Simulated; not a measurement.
Reactions of `NC([SiH3])[SeH]`.

Calculated with an electronic-structure code (gas phase, PBE0-D4/def2-TZVP geometries, no zero-point term in ΔE). CCSD(T)/CBS adds triple-zeta CCSD(T) − MP2 to the extrapolated MP2 energy (def2 sets, frozen cores). This one scheme is used for every species. DFT in def2-TZVPP. def2 core potentials past Kr. For As, Ga, Ge, In, Se, Sn outer-core shells are correlated without core-valence functions, which leaves a few kJ/mol of doubt a bond. Scalar relativity is left out up to krypton. One conformer a species, not always the lowest.

```tsv
reaction	MP2/CBS(def2) (eV)	B2PLYP (eV)	r2SCAN-D4 (eV)
`NC([SiH3])[SeH]` + `BF` → `FB[SeH]` + `NC[SiH3]`	-1.18	-1.24	-1.29
`NC([SiH3])[SeH]` + H₂ → `[SiH3]C[SeH]` + NH₃	-1.13	-1.19	-1.11
`NC([SiH3])[SeH]` + `[OH][GaH][SH]` → `[SiH3][O][GaH][SH]` + `NC[SeH]`	-1.18	-1.25	-1.17
`NC([SiH3])[SeH]` + `C[O][SnH]([Cl])[Cl]` → `C[O][Sn]([Cl])([Cl])[SeH]` + `NC[SiH3]`	-1.33	-1.28	-1.27
`NC([SiH3])[SeH]` + `[OH][GeH2][SiH3]` → `[SiH3][O][GeH2][SiH3]` + `NC[SeH]`	-1.20	-1.25	-1.16
`NC([SiH3])[SeH]` + `[CH3][In]([NH2])[OH]` → `[CH3][In]([NH2])[O][SiH3]` + `NC[SeH]`	-1.28	-1.34	-1.27
`NC([SiH3])[SeH]` + `[SiH3]P` → `P[SiH2][SeH]` + `NC[SiH3]`	-1.13	-1.09	-1.11
`NC([SiH3])[SeH]` + `C1[SiH2][AsH]1` → `[SiH3][As]1C[SiH2]1` + `NC[SeH]`	-0.59	-0.54	-0.55
`NC([SiH3])[SeH]` + `[OH][GaH][F]` → `[F][GaH][O][SiH3]` + `NC[SeH]`	-1.19	-1.27	-1.18
`NC([SiH3])[SeH]` + `O[SiH]1CN1` → `O[Si]1([SeH])CN1` + `NC[SiH3]`	-1.07	-1.06	-1.09
```

Task: Give the CCSD(T)/CBS values in the same order. (Best estimate.)

Result: Computed: -1.20, -1.15, -1.18, -1.28, -1.19, -1.28, -1.10, -0.55, -1.19, -1.05 eV.

Largest T1 diagnostic: 0.015, for `[OH][GaH][F]`.

Wall times of runs on species here (2 to 13 atoms): PBE0-D4/def2-TZVPP single point (24 runs), 0.05 to 4.5 s each on 2 to 4 threads, plus one NVIDIA H100 GPU for 2 of the runs; PBE0-D4/def2-TZVP vibrational analysis (20 runs), 0.15 s to 3.1 min each on 2 to 4 threads, plus one NVIDIA H100 GPU for 3 of the runs. They ran on various AMD EPYC and Arm Neoverse processors (where recorded). Some hosts and some GPUs were shared, and the program was a development build.
